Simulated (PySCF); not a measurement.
# Dipole moment and polarisability of (OMe)2Hf(OSiH2)2O

Compound: (OMe)2Hf(OSiH2)2O, C₂H₁₀HfO₅Si₂ (singlet state).
Geometry (PBE0-D3(BJ)/def2-SVP, Å), atoms numbered from 1 in this order:
```
atom  x, y, z in Å
Hf1    0.2255    0.2628    0.2039
O2    -0.3900    1.7913    1.2069
C3    -0.9012    2.8636    1.9168
O4     2.1340   -0.0022    0.2991
C5     3.5034   -0.1641    0.4027
O6    -0.7428   -1.3694    0.7297
Si7   -1.6927   -2.4632   -0.0760
O8    -1.8355   -1.9655   -1.6569
Si9   -1.3507   -0.6784   -2.5929
O10   -0.3999    0.3125   -1.6650
H11   -1.4273    3.5676    1.2480
H12   -1.6215    2.5251    2.6826
H13   -0.0972    3.4202    2.4301
H14    3.7549   -1.1551    0.8201
H15    3.9476    0.6035    1.0613
H16    3.9882   -0.0824   -0.5863
H17   -1.0537   -3.8074   -0.0577
H18   -3.0493   -2.5073    0.5353
H19   -0.5714   -1.1989   -3.7490
H20   -2.5580    0.0612   -3.0534
```

Level: PBE0/def2-SVPD (PySCF), static field, nuclei fixed, core orbitals frozen in the response. The polarisability tensor in these axes (au):

```
x   134.14   2.32   4.69
y     2.32 129.03  10.98
z     4.69  10.98 122.68
```

Q: Diagonalise the tensor; give its mean and Δα, where Δα² is half the sum of the squared differences of the eigenvalues.

A: Principal values 114.13, 131.00 and 140.72 au; mean 128.62 au = 19.06 Å³ = 21.21 × 10⁻⁴⁰ C²·m²/J; Δα = 23.30 au (18 % of the mean).

Q: What is the dipole moment, and where does it point?

A: (1.40, 1.50, 1.29) D, 2.43 D in size, pointing from the negative to the positive side. Measured along this direction, the outermost atoms are O8, H19 and H20 at the negative end and H13 at the positive end.

Q: Rayleigh depolarisation ratio (linearly polarised light, static tensor)?

A: ρ = 3Δα²/(45ᾱ² + 4Δα²) = 1628.4/(744406 + 2171.2) = 0.00218.

Q: Sum over states: ᾱ = Σ f/ω², ω in Eh. What share falls to these 10 lowest TDDFT singlets (eV, f)? 6.50, 0.0008; 6.67, 0.0011; 6.68, 0.0028; 6.86, 0.0001; 7.00, 0.0086; 7.17, 0.0006; 7.19, 0.0110; 7.28, 0.0076; 7.33, 0.0012; 7.34, 0.0010.

A: They add up to 0.51 au, 0.4 % of the 128.62 au; the largest single term is 0.16 au, from the state at 7.19 eV. Terms in order: 0.01, 0.02, 0.05, 0.00, 0.13, 0.01, 0.16, 0.11, 0.02, 0.01 au. Higher excitations give the rest. The strengths listed sum to 0.035.

Q: Orientational against electronic polarisability at 250 K (dilute gas, rigid molecules)?

A: In Gaussian units μ²/3kT = 56.84 Å³ against 19.06 Å³, a ratio of 2.98; the Debye molar polarisation (4π/3)N_A(α + μ²/3kT) is 191.4 cm³/mol, leaving out the vibrational part.

Isolated species at its PBE0-D3(BJ)/def2-SVP geometry, gas phase. Atoms past krypton carry effective core potentials; spin–orbit coupling is left out.

Timing: the TDDFT PBE0/def2-SVPD run behind this (20 atoms in its input) took 2.9 min of wall time on one thread of Arm Neoverse V2, with a peak memory of 1.5 GiB. The host was shared, so the time is rough.
